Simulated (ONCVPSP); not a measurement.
## Ac (Z = 89), ONCV: configuration errors across variants

Ac (Z = 89), optimised norm-conserving Vanderbilt (ONCV), made with ONCVPSP 4.0.1 (PBE, scalar-relativistic). Core [Xe] 4f14, reference 5d10 6s2 6p6 6d1 7s2. Waves: 6s+7s: rc 2.75 bohr, ncon 4, nbas 8, qcut 4.1 1/bohr, 3 projectors, debl 1.3 Ha; 6p: rc 3.00 bohr, ncon 4, nbas 7, qcut 5.8 1/bohr, 1 projector; 5d+6d: rc 1.65 bohr, ncon 5, nbas 9, qcut 9.5 1/bohr, 2 projectors; f scattering state at 0.21 Ha: rc 3.15 bohr, ncon 3, nbas 7, qcut 3.8 1/bohr, 2 projectors, debl 3.3 Ha. Local part: polynomial inside 1.65 bohr (lpopt 1, dvloc0 0 Ha). Core correction: Teter function, fcfact 5, rcfact 1.2.

In the f channel the program set the typed energies aside and used 0.001, 3.301 Ha.

All-electron excitation energies from the reference (eV): (1) 5d10 6s2 6p6 6d1 7s1 6.260; (2) 5d10 6s2 6p6 6d1 7s0 17.509; (3) 5d10 6s2 6p6 6d2 7s0 7.562.

Errors AE − PS in meV (a dash: test not solved or not reliable):

```csv
change,(1),(2),(3),bound ghosts,GHOST(+) flags above zero
base,-2.4,-8.7,-11,none,"s, f"
"local potential polynomial inside 1.65 bohr (lpopt 1, dvloc0 -2 Ha)",-2.4,-8.5,-11,none,"s, f"
"local potential polynomial inside 1.65 bohr (lpopt 1, dvloc0 -0.5 Ha)",-2.4,-8.7,-11,none,"s, f"
"local potential polynomial inside 1.65 bohr (lpopt 1, dvloc0 1 Ha)",-2.4,-8.8,-11,none,"s, f"
"local potential polynomial inside 1.65 bohr (lpopt 1, dvloc0 2 Ha)",-2.4,-8.8,-11,none,s
"local potential polynomial inside 1.65 bohr (lpopt 1, dvloc0 3.5 Ha)",-2.5,-8.9,-11,none,s
"local potential polynomial inside 1.65 bohr (lpopt 1, dvloc0 5 Ha)",-2.5,-9.0,-11,none,s
"local potential polynomial inside 1.65 bohr (lpopt 1, dvloc0 8 Ha)",-2.5,-9.1,-11,none,s
"local potential polynomial inside 1.65 bohr (lpopt 1, dvloc0 9.5 Ha)",-2.5,-9.1,-11,none,none
```

(1) Give the same row for: local potential polynomial inside 1.65 bohr (lpopt 1, dvloc0 6.5 Ha).

Results:

(1) -2.5, -9.0, -11; bound ghosts: none; GHOST(+) flags above zero: s.

Cost: 10 timed runs behind this took 6.4 to 6.9 s of wall time each (median 6.6 s), on one thread (processor not recorded).
